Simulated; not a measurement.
Pa2+, configuration [Rn] 5f2 7s1 (not the ground configuration). All-electron calculation, scalar-relativistic Kohn-Sham, PBE, spin-polarised, spherical densities, point nucleus; open shells are filled with parallel spins first (spin-orbit coupling, left out, can overturn this in heavy ions). Program: a radial shooting solver on a logarithmic mesh with Libxc functionals.

Unscreened Slater integrals over Kohn-Sham orbitals (hartree). They are taken over the spin-up orbitals. Empty in this configuration: 6d.

integral      value
F0(7s,7s)   0.25582
F0(7s,5f)   0.31558
G3(7s,5f)  0.028155
F0(7s,6p)   0.30771
G1(7s,6p)  0.034150
F0(7s,6s)   0.31608
G0(7s,6s)  0.015157
F0(7s,6d)   0.28177
G2(7s,6d)   0.10525
F0(5f,5f)   0.60340
F2(5f,5f)   0.29476
F4(5f,5f)   0.18987
F6(5f,5f)   0.13837
F0(5f,6p)   0.52831
F2(5f,6p)   0.24893
G2(5f,6p)   0.18588
G4(5f,6p)   0.13388
F0(5f,6s)   0.59638
G3(5f,6s)   0.20377
F0(5f,6d)   0.39512
F2(5f,6d)   0.14607
F4(5f,6d)  0.082194
G1(5f,6d)   0.10187
G3(5f,6d)  0.073514
G5(5f,6d)  0.054631
F0(6p,6p)   0.48954
F2(6p,6p)   0.26826
F0(6p,6s)   0.53321
G1(6p,6s)   0.33372
F0(6p,6d)   0.38230
F2(6p,6d)   0.18140
G1(6p,6d)   0.19418
G3(6p,6d)   0.12238
F0(6s,6s)   0.59753
F0(6s,6d)   0.39840
G2(6s,6d)  0.094192
F0(6d,6d)   0.32926
F2(6d,6d)   0.17645
F4(6d,6d)   0.11816

Derived for the open shells (J is the average intra-shell exchange parameter used in DFT+U). 5f: F4/F2 = 0.644, F6/F2 = 0.469, J = (286 F2 + 195 F4 + 250 F6)/6435 = 0.02423 hartree.

Time and hardware: the run behind this needed 0.46 s on one thread (processor not recorded).
